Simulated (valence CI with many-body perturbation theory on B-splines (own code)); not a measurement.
# Rf XLI: electric-dipole lines

Calculated by relativistic CI+MBPT: four valence electrons over a frozen Dirac-Fock core [Kr] 4d10 4f14, radial functions for each j: 11 s, 11 p, 9 d, 7 f, 5 g, 2 h, 1 i, with the one-electron correlation potential Σ1 (screened to all orders), the two-electron term Σ2, the three-electron term Σ3, Breit, model QED; selected single and double excitations, second order for the rest (own B-spline code, finite nucleus).

The last digits are not significant, and no measured levels were compared; by estimate large intervals hold to a few tenths of a per cent, small ones and those within an open d or f shell to about a per cent. The list stops below the first excitations out of the core. The start configuration was taken from a lighter ion of the sequence.

Lines 1 to 5 of 5 in falling wavelength, among levels below 296.59 eV, chosen from the strongest by gf and those to the six lowest levels. Wavelengths and rates use the calculated energies. Electric multipoles are in the length gauge, E1 and E2 with the static RPA response of the core. Weak lines are less certain than strong ones. Lines between different terms over intervals too small for the method are left out, as are lines whose strength nearly cancels.

Levels are named by their leading jj configuration (3d3/2^4 stands for four electrons in 3d with j = 3/2), which in mixed levels can hold well under half, so a name can repeat and another be missing.

```
λ vac (nm)                   Upper                   Lower   A (s⁻¹)  log gf  Branch %
     13.76  (5s 5p1/2^2 5p3/2) J=2  (5s^2 5p1/2 5p3/2) J=2  1.72e+10   -0.61      47.8
     13.30  (5s 5p1/2^2 5p3/2) J=2  (5s^2 5p1/2 5p3/2) J=1  1.88e+10   -0.60      52.2
     12.31  (5s 5p1/2^2 5p3/2) J=1  (5s^2 5p1/2 5p3/2) J=2  5.17e+10   -0.45       4.2
     11.94  (5s 5p1/2^2 5p3/2) J=1  (5s^2 5p1/2 5p3/2) J=1  1.41e+10   -1.04       1.1
     4.720  (5s 5p1/2^2 5p3/2) J=1      (5s^2 5p1/2^2) J=0  1.18e+12    0.07      94.7
```

Run time: the calculation behind this needed 96 s (wall time) on one thread of Arm Neoverse V1. The host was shared with other jobs.
